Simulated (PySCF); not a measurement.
How the method moves the HOMO and LUMO of `COB(O)P`

Compound: CH₆BO₂P.
Geometry (PBE0-D3(BJ)/def2-SVP, Å), atoms numbered from 1 in this order:
```
atom  x, y, z in Å
C1     1.799    0.170    0.296
O2     0.627    0.919    0.115
B3    -0.606    0.361   -0.021
O4    -1.674    1.186   -0.156
P5    -0.926   -1.552    0.106
H6     1.640   -0.688    0.972
H7     2.565    0.822    0.739
H8     2.182   -0.209   -0.667
H9    -1.402    2.112   -0.121
H10   -0.012   -1.928   -0.924
H11   -2.076   -1.556   -0.732
```

Basis pcSseg-2 throughout (PySCF), one geometry. Geometry: PBE0-D3(BJ)/def2-SVP, one conformer, isolated molecule.

Question: How do the orbital energies, the gap and the dipole change with the method?

Answer: 
```tsv
method	kind	HOMO (eV)	LUMO (eV)	gap (eV)	μ (D)	SCF cycles
BLYP	GGA	-6.03	-0.48	5.54	2.01	14
B97-D	GGA	-6.13	-0.42	5.71	2.03	15
OPBE	GGA	-6.15	-0.39	5.76	2.04	15
PBE	GGA	-6.17	-0.56	5.62	2.02	16
KT2	GGA	-6.25	-0.58	5.68	1.94	15
KT3	GGA	-6.26	-0.59	5.67	1.94	15
BP86	GGA	-6.27	-0.59	5.68	2.03	14
LDA	LDA	-6.28	-0.74	5.53	2.05	15
B97-2	global hybrid	-7.09	0.30	7.38	2.04	13
B3LYP	global hybrid	-7.11	0.00	7.11	2.03	12
PBE0	global hybrid	-7.33	0.28	7.61	2.04	13
mPW1PW91	global hybrid	-7.35	0.28	7.63	2.04	13
BHandHLYP	global hybrid	-8.36	0.87	9.24	2.05	12
CAM-B3LYP	range-separated hybrid	-8.63	1.03	9.66	2.07	12
wB97X-D	range-separated hybrid	-9.18	2.00	11.17	2.08	14
HF	Hartree–Fock	-9.97	2.53	12.50	2.11	11
LC-wPBE	range-separated hybrid	-9.98	2.19	12.18	2.12	13
```

The HOMO spans 3.95 eV, from BLYP down to LC-wPBE, and the gap runs from 5.53 eV (LDA) to 12.50 eV (HF). Over the methods BLYP (0 %), B97-D (0 %), OPBE (0 %), PBE (0 %), KT2 (0 %), KT3 (0 %), BP86 (0 %), LDA (0 %), B97-2 (21 %), B3LYP (20 %), PBE0 (25 %), mPW1PW91 (25 %), BHandHLYP (50 %), HF (100 %), a straight line through the gap against the share of exact exchange rises by 0.70 eV for each 10 % (correlation coefficient 0.998). The dipole ranges from 1.94 D (KT2) to 2.12 D (LC-wPBE). This basis has no diffuse functions.

Time and hardware: 16 timed runs behind this (inputs of 11 atoms) took 17 to 48 s of wall time each (median 37 s), on one thread of Arm Neoverse V1. Among them: HF/pcSseg-2 NMR shielding, 17 s; B3LYP/pcSseg-2 NMR shielding, 28 s; LDA/pcSseg-2 NMR shielding, 34 s; BLYP/pcSseg-2 NMR shielding, 39 s; OPBE/pcSseg-2 NMR shielding, 41 s; LC-wPBE/pcSseg-2 NMR shielding, 48 s. The times give a sense of scale, and aren't a controlled comparison. The hosts were shared, so the times are rough.
